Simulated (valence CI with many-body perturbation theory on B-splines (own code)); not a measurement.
Th25+: key properties

Calculated by relativistic CI+MBPT: five valence electrons over a frozen Dirac-Fock core [Kr] 4d10 4f14, radial functions for each j: 11 s, 11 p, 10 d, 8 f, 5 g, 2 h, with the one-electron correlation potential Σ1 (screened to all orders), the two-electron term Σ2, the three-electron term Σ3, Breit, model QED; selected single and double excitations, second order for the rest, scaled by the run's own slope (own B-spline code, finite nucleus).

No measured levels were compared; by estimate levels hold to about 250 cm⁻¹ or 0.2 % of their energy and the worst to 1 %, as in measured heavy ions of charge 2 to 7; those with d or f electrons hold less well. The list stops below the first excitations out of the core.

Levels are named by their leading jj configuration (3d3/2^4 stands for four electrons in 3d with j = 3/2), which in mixed levels can hold well under half, so a name can repeat and another be missing.

Rates and lifetimes use the calculated energies. Strong lines usually hold to 10 to 20 %, long lifetimes can be off by a factor of two.

What is the ground level?

(5s^2 5p1/2^2 5p3/2) J=3/2, composition 47 % 5s²5p³ ²P° + 26 % 5s²5p³ ²D° + 26 % 5s²5p³ ⁴S°, g = 1.364.

Where does the other parity begin?

At (5s^2 5p1/2^2 5d3/2) J=3/2, 783430 cm⁻¹.

Name the longest-lived excited levels whose lifetime is computed, and their main decay.

(5s^2 5p1/2 5p3/2^2) J=5/2 at 466100 cm⁻¹ lives 2.24 μs, mostly by M1 to (5s^2 5p1/2^2 5p3/2) J=3/2; (5s^2 5p1/2 5p3/2^2) J=1/2 at 498380 cm⁻¹ lives 858 ns, mostly by M1 to (5s^2 5p1/2^2 5p3/2) J=3/2; (5s^2 5p1/2 5p3/2^2) J=3/2 at 440720 cm⁻¹ lives 615 ns, mostly by M1 to (5s^2 5p1/2^2 5p3/2) J=3/2.

What is the ionisation energy?

726.17 eV; NIST lists 750 ± 40 eV (theoretical).

How well does LS coupling describe the low levels?

Among the lowest 10 levels the leading LS term, summed over configurations, holds 58 % on average. For single configurations the figures are 57 % in LS and 93 % in jj coupling. Terms mix most in the J = 5/2 level at 883800 cm⁻¹, where the leading one holds 30 %.

Among levels below 1055000 cm⁻¹, which E1 lines absorb most strongly from the ground level?

to (5s 5p1/2^2 5p3/2^2) J=3/2 at 9.809 nm, f = 0.447; to (5s 5p1/2^2 5p3/2^2) J=5/2 at 10.46 nm, f = 0.425; to (5s^2 5p1/2^2 5d5/2) J=5/2 at 11.31 nm, f = 0.232.

Timing: the run behind this took 2.1 min of wall time on one thread of Arm Neoverse V2. The host was shared with other jobs.
